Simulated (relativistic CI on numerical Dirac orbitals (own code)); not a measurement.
## Sensitivity of the levels of Og LXXI to α and to the nuclear radius

These numbers are calculated, not measured: Dirac-Coulomb-Breit CI, orbitals from a KLI potential per configuration, derivatives by finite differences, unscaled Slater integrals, QED left out (own radial code, finite nucleus).

CI space (outside the closed core [Ar] 3d10): 4s²4p⁶4d¹⁰4f², 4s²4p⁶4d⁹4f³, 4s²4p⁶4d¹⁰4f5s, 4s²4p⁵4d¹⁰4f³, 4s²4p⁶4d¹⁰5s², 4s²4p⁶4d¹⁰4f5p, 4s²4p⁶4d⁹4f²5s, 4s4p⁶4d¹⁰4f³. Levels of other configurations are missing.

With x = (α/α₀)² − 1 an excitation energy changes as ω = ω₀ + qx; K = 2q/ω₀ is the relative enhancement. Terms are leading LS components, so labels can repeat. The field-shift factor is F = δν/δ⟨r²⟩ for the transition from the lowest level.

Lowest level 4s²4p⁶4d¹⁰4f² ³H4.

| Level | ω₀ (cm⁻¹) | q (cm⁻¹) | F (GHz/fm²) |
| --- | --- | --- | --- |
| 4s²4p⁶4d¹⁰4f² ³F2 | 60545 | 7229 | 8.02 |
| 4s²4p⁶4d¹⁰4f² ³P0 | 217624 | 16870 | 31.2 |
| 4s²4p⁶4d¹⁰4f² ³H5 | 479559 | 447900 | 265 |
| 4s²4p⁶4d¹⁰4f² ¹G4 | 508085 | 448400 | 268 |
| 4s²4p⁶4d¹⁰4f² ³F3 | 514133 | 452200 | 270 |
| 4s²4p⁶4d¹⁰4f² ¹I6 | 583337 | 448100 | 278 |
| 4s²4p⁶4d¹⁰4f² ³P2 | 587003 | 450900 | 277 |
| 4s²4p⁶4d¹⁰4f² ³P1 | 632176 | 457700 | 284 |
| 4s²4p⁶4d¹⁰4f² ³H6 | 991423 | 889300 | 531 |
| 4s²4p⁶4d¹⁰4f² ³F4 | 1003598 | 899300 | 536 |
| 4s²4p⁶4d¹⁰4f² ¹D2 | 1087892 | 900600 | 545 |
| 4s²4p⁶4d¹⁰4f² ¹S0 | 1240974 | 897300 | 560 |
| 4s²4p⁶4d⁹4f³ ³G°4 | 3428214 | 27850 | 1010 |

At this charge energies of transitions that change n are usually good to better than 1 %, and those within a shell (Δn = 0) to a few per cent.

Question: Which transition from the lowest level has the largest |K|?

Answer: 4s²4p⁶4d¹⁰4f² ³H5 at 479559 cm⁻¹, K = 1.87.
